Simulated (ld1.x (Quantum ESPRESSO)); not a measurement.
# Logarithmic derivatives: osmium, RRKJ

Os, norm-conserving RRKJ (Kleinman–Bylander form), made with ld1.x (Quantum ESPRESSO) 7.5 (PBEsol, scalar-relativistic). Core [Kr] 4d10 4f14, reference 5s2 5p6 5d6 6s1.75 6p0.25. Waves: 5p (bound): rc 1.80 bohr; 5d (bound): rc 2.05 bohr; 5s (bound): rc 1.15 bohr. Local part: the s channel. Core correction: a·sin(br)/r model core inside 1.05 bohr.

Occupied shells without a wave of their own: 6p, 6s. They enter only through the test configuration that unscreens the potential, and ld1.x also counts them in the model core charge.

The phase is arctan(r·u′/u) with u = r·R(r), unwrapped; energies in Ry, scanned from -9 to 5 Ry. A pole is an energy at which the radial function vanishes at the test radius. The pseudo phase is shifted by a multiple of π to meet the all-electron one at the reference energy, and phase errors are pseudo minus all-electron; the curves can meet again beyond the range given. Levels narrower than the energy grid can be missing from the lists of poles.

Task: For each channel, where are the poles, and over which energies does the pseudopotential scatter like the atom?

Result:

```csv
channel,radius (bohr),reference energy (Ry),"poles, all-electron","poles, pseudo",unbroken range about the reference energy with phases within 0.05 rad,phase error 1 Ry above the reference energy (rad)
s,2.25,-6.77,"-6.71, 3.86","-6.71, 3.56",below -0.6,-0.000
p,2.25,-3.77,-3.57,-3.57,below 0.6,-0.001
d,2.25,-0.49,0.47,0.47,below 4.4,+0.000
```

ld1.x takes every shell without a wave as core, so the model core holds the 6p, 6s electrons as well and exchange and correlation see them twice. This cancels in the reference configuration, but the file is broken for other ones, and its errors say nothing about a proper core correction.

Phases in the p channel:

```tsv
E (Ry)	all-electron	pseudo
-9.00	1.410	1.410
-8.52	1.404	1.404
-8.04	1.397	1.397
-7.56	1.390	1.390
-7.08	1.381	1.381
-6.60	1.370	1.370
-6.12	1.357	1.357
-5.64	1.339	1.339
-5.16	1.311	1.310
-4.68	1.256	1.256
-4.20	1.041	1.040
-3.72	-1.421	-1.421
-3.24	-1.685	-1.685
-2.76	-1.752	-1.752
-2.28	-1.794	-1.796
-1.80	-1.833	-1.835
-1.32	-1.877	-1.880
-0.84	-1.931	-1.937
-0.36	-2.007	-2.018
0.12	-2.125	-2.146
0.60	-2.332	-2.378
1.08	-2.734	-2.843
1.56	-3.399	-3.550
2.04	-3.959	-4.057
2.52	-4.252	-4.311
3.00	-4.409	-4.448
3.48	-4.503	-4.533
3.96	-4.566	-4.590
4.44	-4.611	-4.633
4.92	-4.646	-4.667
```

The calculation behind this took 2.1 s (wall time) on one thread (processor not recorded).
